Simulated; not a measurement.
All-electron atom: Po II in [Hg] 6p3 (the NIST ground configuration).

All-electron calculation, scalar-relativistic Kohn-Sham, PBE, spin-polarised, spherical densities, point nucleus; open shells are filled with parallel spins first (spin-orbit coupling, left out, can overturn this in heavy ions). Program: a radial shooting solver on a logarithmic mesh with Libxc functionals.

Energy parts (eV):
total: -603886.92
kinetic: 687800.21
electron-nucleus: -1511020.14
Hartree: 230288.59
exchange-correlation: -10955.59

Orbitals (lengths in bohr, moments of r in powers of bohr; <r^-3> diverges for s and p1/2; r(90%) holds 90 % of the orbital's charge):
| orbital | occ. | eigenvalue (eV) | r(90%) | <r^-3> |
|---|---|---|---|---|
| 1s up | 1 | -93299.04 | 0.0285 | - |
| 1s down | 1 | -93298.99 | 0.0285 | - |
| 2s up | 1 | -16845.39 | 0.102 | - |
| 2s down | 1 | -16845.38 | 0.102 | - |
| 2p up | 3 | -14365.61 | 0.0974 | 32590 |
| 2p down | 3 | -14365.57 | 0.0974 | 32590 |
| 3s up | 1 | -4094.765 | 0.247 | - |
| 3s down | 1 | -4094.736 | 0.247 | - |
| 3p up | 3 | -3389.049 | 0.256 | 7631 |
| 3p down | 3 | -3389.016 | 0.256 | 7630 |
| 3d up | 5 | -2692.555 | 0.240 | 911.2 |
| 3d down | 5 | -2692.525 | 0.240 | 911.2 |
| 4s up | 1 | -958.8147 | 0.530 | - |
| 4s down | 1 | -958.7654 | 0.530 | - |
| 4p up | 3 | -727.7212 | 0.572 | 1902 |
| 4p down | 3 | -727.6685 | 0.572 | 1902 |
| 4d up | 5 | -467.3598 | 0.616 | 202.3 |
| 4d down | 5 | -467.3002 | 0.615 | 202.3 |
| 4f up | 7 | -181.5641 | 0.677 | 42.11 |
| 4f down | 7 | -181.4962 | 0.677 | 42.12 |
| 5s up | 1 | -180.3694 | 1.15 | - |
| 5s down | 1 | -180.2246 | 1.15 | - |
| 5p up | 3 | -114.6457 | 1.32 | 374.9 |
| 5p down | 3 | -114.5008 | 1.32 | 375.0 |
| 5d up | 5 | -41.7674 | 1.76 | 27.35 |
| 5d down | 5 | -41.3805 | 1.74 | 27.75 |
| 6s up | 1 | -25.6707 | 2.92 | - |
| 6s down | 1 | -23.8261 | 2.90 | - |
| 6p up | 3 | -13.7719 | 3.81 | 38.15 |
| 6p down | 0 | -11.6497 | 3.89 | 38.42 |

The highest occupied level is 6p up at -13.772 eV. For comparison, the ionisation energy in NIST's Atomic Spectra Database is 19 eV (semi-empirical). In exact Kohn-Sham theory the highest level is minus the ionisation energy, but local and semilocal functionals leave it too shallow, through self-interaction and a potential that decays too fast; potentials with the right tail come closer. Summed over all electrons, <r^2> = 62.15 bohr^2, which gives a Langevin (diamagnetic) susceptibility term of -49.2 x 10^-6 cm^3/mol. The density falls to 0.001 e/bohr^3 at r = 4.33 bohr. Spin moment in Bohr magnetons: 3.

Timing: the run behind this took 0.36 s of wall time on one thread (processor not recorded).
